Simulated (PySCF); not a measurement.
19F chemical shifts

- σ from GIAO-PBE0/pcSseg-1
- structure optimised with GFN2-xTB
- program: PySCF 2.14
- no relativistic terms, single conformer, isolated molecule, averaged over atoms made equivalent by symmetry, fast rotation or ring inversion

Shieldings were converted by a linear fit to measured shifts: 19F: δ = 146.13 − 0.903σ +14.6 on sp3 carbon (rms 6.0 ppm, 223 shifts, 7.0 ppm with the 5 outliers that the fit left out vs CFCl3, solution or neat liquid). A few per cent of atoms miss by over 2 rms, more outside the fitted compound classes.

Give the 19F shifts of `O=C[C@@]1(C(F)(F)Cl)CO1`, `F/C=C1/C[C@@H](C(F)(F)F)[SiH2]1`, `F[C@@H]1C=CC[Si@@H]1C(F)(F)F`, `FC(F)=C(F)[C@@H]1C[C@H](F)[SiH2]1`, `C=CC[C@@H](F)C1=CC[C@H]1F`, `F[C@@H]1C[C@H]1C(Cl)Cl`, `F[C@@H](C#C[SiH3])CC(F)(F)F`, `C=C[Si@@H]1C[C@]1(F)C(F)(F)F`, `F[C@@H]1C=CC[Si@H]1C(F)(F)F`, `F/C=C1\C[C@H](C(F)(F)F)[SiH2]1`, `F[C@@H]1C=C(C(F)(F)F)C[SiH2]1`.

Answers


| compound | environment | δ (ppm) |
| --- | --- | --- |
| [O:1]=[CH:2][C@@:3]1([C:4]([F:5])([F:6])[Cl:7])[CH2:8][O:9]1 | F5: fluorine of a CF2 group | -51.0 |
| [O:1]=[CH:2][C@@:3]1([C:4]([F:5])([F:6])[Cl:7])[CH2:8][O:9]1 | F6: fluorine of a CF2 group | -67.3 |
| [F:1]/[CH:2]=[C:3]1/[CH2:4][C@@H:5]([C:6]([F:7])([F:8])[F:9])[SiH2:10]1 | F7/8/9: fluorine of a CF3 group (×3) | -67.3 |
| [F:1]/[CH:2]=[C:3]1/[CH2:4][C@@H:5]([C:6]([F:7])([F:8])[F:9])[SiH2:10]1 | F1: vinylic fluorine | -97.2 |
| [F:1][C@@H:2]1[CH:3]=[CH:4][CH2:5][Si@@H:6]1[C:7]([F:8])([F:9])[F:10] | F8/9/10: fluorine of a CF3 group (×3) | -57.9 |
| [F:1][C@@H:2]1[CH:3]=[CH:4][CH2:5][Si@@H:6]1[C:7]([F:8])([F:9])[F:10] | F1: fluorine on an sp3 carbon | -214.7 |
| [F:1][C:2]([F:3])=[C:4]([F:5])[C@@H:6]1[CH2:7][C@H:8]([F:9])[SiH2:10]1 | F1: vinylic fluorine | -107.5 |
| [F:1][C:2]([F:3])=[C:4]([F:5])[C@@H:6]1[CH2:7][C@H:8]([F:9])[SiH2:10]1 | F3: vinylic fluorine | -123.7 |
| [F:1][C:2]([F:3])=[C:4]([F:5])[C@@H:6]1[CH2:7][C@H:8]([F:9])[SiH2:10]1 | F5: vinylic fluorine | -180.7 |
| [F:1][C:2]([F:3])=[C:4]([F:5])[C@@H:6]1[CH2:7][C@H:8]([F:9])[SiH2:10]1 | F9: fluorine on an sp3 carbon | -192.6 |
| [CH2:1]=[CH:2][CH2:3][C@@H:4]([F:5])[C:6]1=[CH:7][CH2:8][C@H:9]1[F:10] | F10: fluorine on an sp3 carbon | -180.2 |
| [CH2:1]=[CH:2][CH2:3][C@@H:4]([F:5])[C:6]1=[CH:7][CH2:8][C@H:9]1[F:10] | F5: fluorine on an sp3 carbon | -192.8 |
| F[C@@H]1C[C@H]1C(Cl)Cl | fluorine on an sp3 carbon | -200.0 |
| [F:1][C@@H:2]([C:3]#[C:4][SiH3:5])[CH2:6][C:7]([F:8])([F:9])[F:10] | F8/9/10: fluorine of a CF3 group (×3) | -65.7 |
| [F:1][C@@H:2]([C:3]#[C:4][SiH3:5])[CH2:6][C:7]([F:8])([F:9])[F:10] | F1: fluorine on an sp3 carbon | -179.5 |
| [CH2:1]=[CH:2][Si@@H:3]1[CH2:4][C@:5]1([F:6])[C:7]([F:8])([F:9])[F:10] | F8/9/10: fluorine of a CF3 group (×3) | -70.5 |
| [CH2:1]=[CH:2][Si@@H:3]1[CH2:4][C@:5]1([F:6])[C:7]([F:8])([F:9])[F:10] | F6: fluorine on an sp3 carbon | -206.8 |
| [F:1][C@@H:2]1[CH:3]=[CH:4][CH2:5][Si@H:6]1[C:7]([F:8])([F:9])[F:10] | F8/9/10: fluorine of a CF3 group (×3) | -60.9 |
| [F:1][C@@H:2]1[CH:3]=[CH:4][CH2:5][Si@H:6]1[C:7]([F:8])([F:9])[F:10] | F1: fluorine on an sp3 carbon | -210.5 |
| [F:1]/[CH:2]=[C:3]1\[CH2:4][C@H:5]([C:6]([F:7])([F:8])[F:9])[SiH2:10]1 | F7/8/9: fluorine of a CF3 group (×3) | -67.2 |
| [F:1]/[CH:2]=[C:3]1\[CH2:4][C@H:5]([C:6]([F:7])([F:8])[F:9])[SiH2:10]1 | F1: vinylic fluorine | -82.9 |
| [F:1][C@@H:2]1[CH:3]=[C:4]([C:5]([F:6])([F:7])[F:8])[CH2:9][SiH2:10]1 | F6/7/8: fluorine of a CF3 group (×3) | -71.6 |
| [F:1][C@@H:2]1[CH:3]=[C:4]([C:5]([F:6])([F:7])[F:8])[CH2:9][SiH2:10]1 | F1: fluorine on an sp3 carbon | -212.2 |

Run times: 11 timed runs behind this (PBE0/pcSseg-1 NMR shielding; inputs of 12 to 20 atoms) took 33 to 84 s of wall time each (median 70 s), on one thread of Arm Neoverse N1. The hosts were shared, so the times are rough.
